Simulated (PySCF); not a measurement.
C3H5FN2Si.
Numbering: `[F:1][c:2]1[cH:3][n:4][cH:5][n:6]1[SiH3:7]` (hydrogens: H8 on C3; H9 on C5; H10, H11, H12 on Si7)

Geometry (PBE0-D3(BJ)/def2-SVP, Å), atoms numbered from 1 in this order:
```
atom  x, y, z in Å
F1    -0.2409    1.8632    0.1020
C2    -0.6123    0.6063   -0.0539
C3    -1.8402    0.0233   -0.1789
N4    -1.6636   -1.3313   -0.3199
C5    -0.3791   -1.5395   -0.2800
N6     0.3460   -0.3735   -0.1150
Si7    2.1148   -0.1740    0.0008
H8    -2.8183    0.4998   -0.1743
H9     0.1146   -2.5084   -0.3636
H10    2.6544   -1.5519   -0.1398
H11    2.4629    0.4114    1.3227
H12    2.5861    0.7087   -1.0992
```

Jobs on this species (12 atoms, 60 electrons) with PySCF (density fitting). Hardware of each: one thread of an Arm Neoverse N1 (shared host). Other jobs ran on the host; a repeat could differ by tens of per cent or more. Peak memory is the resident size of the whole Python process, interpreter and libraries included.

| level and settings | work | basis functions | SCF cycles | wall time | peak memory |
| --- | --- | --- | --- | --- | --- |
| delta-SCF UKS HF, pcX-2 on the ionised atom, pcseg-1 elsewhere, spin-free X2C | ΔSCF core ionisation, 8 holes | 169 | ? | ? | ? |
| delta-SCF UKS PBE0, pcX-2 on the ionised atom, pcseg-1 elsewhere, spin-free X2C | ΔSCF core ionisation, 8 holes | 169 | ? | ? | ? |
| delta-SCF UKS B3LYP, pcX-2 on the ionised atom, pcseg-1 elsewhere, spin-free X2C | ΔSCF core ionisation, 8 holes | 169 | 127 | 2.3 min | 0.73 GiB |
| delta-SCF UKS SCAN, pcX-1 on the ionised atom, pcseg-1 elsewhere, spin-free X2C | ΔSCF core ionisation, 8 holes | 149 | 145 | 86 s | 0.51 GiB |
| delta-SCF UKS SCAN, pcX-2 on the ionised atom, pcseg-1 elsewhere, non-relativistic | ΔSCF core ionisation, 8 holes | 169 | 145 | 1.7 min | 0.67 GiB |
| delta-SCF UKS SCAN, pcX-2 on the ionised atom, pcseg-1 elsewhere, spin-free X2C | ΔSCF core ionisation, 8 holes | 169 | 146 | 1.7 min | 0.62 GiB |
| PBE0-D3(BJ)/def2-SVP, grid level 1 | geometry optimisation from a GFN2-xTB start shaken at random | 127 | 38 | 63 s | 0.49 GiB |
| delta-SCF UKS SCAN, def2-TZVP on the ionised atom, pcseg-1 elsewhere, spin-free X2C | ΔSCF core ionisation, 8 holes | 146 | 146 | 97 s | 0.51 GiB |
| delta-SCF UKS PBE, pcX-2 on the ionised atom, pcseg-1 elsewhere, spin-free X2C | ΔSCF core ionisation, 8 holes | 169 | 139 | 68 s | 0.60 GiB |

**Question.** Fill in the missing figures.

**Answer.** 
- delta-SCF UKS HF, pcX-2 on the ionised atom, pcseg-1 elsewhere, spin-free X2C; ΔSCF core ionisation, 8 holes: 96 s, 0.75 GiB, 142 SCF cycles
- delta-SCF UKS PBE0, pcX-2 on the ionised atom, pcseg-1 elsewhere, spin-free X2C; ΔSCF core ionisation, 8 holes: 2.3 min, 0.82 GiB, 129 SCF cycles

**Question.** What do all jobs in the table cost together?

**Answer.** About 15 min; the longest takes about 16 % of that, and about 2.2 times as long as the shortest.
